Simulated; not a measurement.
Input file:

```yaml
crystal:
  periodic: [false, false, false]
  atoms:
    - { symbol: O, position_ang: [-0.4592, -1.1659, 1.0039] }
    - { symbol: C, position_ang: [-0.3935, -0.4975, -0.0484] }
    - { symbol: Se, position_ang: [1.2414, 0.3637, -0.4816] }
    - { symbol: H, position_ang: [-1.1515, -0.4111, -0.7381] }
    - { symbol: H, position_ang: [0.8127, 1.6372, 0.2227] }
magnetization:
  spin_polarized: true
basis:
  gaussian: { orbitals: def2-SVP }
hamiltonian:
  xc: pbe
relax:
  f_tol: 0.02
  max_steps: 50
output:
  orbitals: {}
```

Command:

```bash
$ dft run input.yaml --threads 2 --pin off --max-ram 3072MiB --backend cpu --events-out ev --progress --plain --runs-dir out
```

Hardware: 2 threads of Intel(R) Xeon(R) Platinum 8259CL CPU @ 2.50GHz (Skylake/Cascade Lake) (shared host).

Task: Roughly how long does this run take, and how much memory?

Result: 16 s, with a peak of 0.17 GiB, for 12 ionic steps.
